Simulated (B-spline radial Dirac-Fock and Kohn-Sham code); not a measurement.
## Scattering functions of Xe¹²⁺

System: the Xe¹²⁺ ion in the configuration [Kr] 4d6.

Calculated with a radial B-spline solver, using relativistic Hartree-Fock (Dirac-Fock) wave functions, averaged over the configuration. f₀ is the Fourier transform of the spherical electron density, S the Waller-Hartree incoherent function, and s = sin θ/λ.

```csv
s (Å⁻¹),f₀,S
0,42.000,0.000
0.05,41.801,0.181
0.06,41.713,0.259
0.08,41.493,0.457
0.09,41.361,0.575
0.12,40.876,1.002
0.15,40.269,1.528
0.19,39.290,2.356
0.24,37.835,3.539
0.3,35.843,5.083
0.37,33.329,6.931
0.47,29.712,9.481
0.59,25.792,12.287
0.74,21.938,15.419
0.92,18.722,18.641
1.16,15.776,22.012
1.46,12.790,25.146
1.83,9.656,28.138
2.3,7.006,31.059
2.88,5.435,33.672
3.62,4.434,35.975
4.55,3.393,37.867
5.71,2.347,39.252
```

f₀ starts at the number of electrons, 42, and has fallen to half at s ≈ 0.79 Å⁻¹. The sum of ⟨r²⟩ over the electrons is 10.87 bohr².
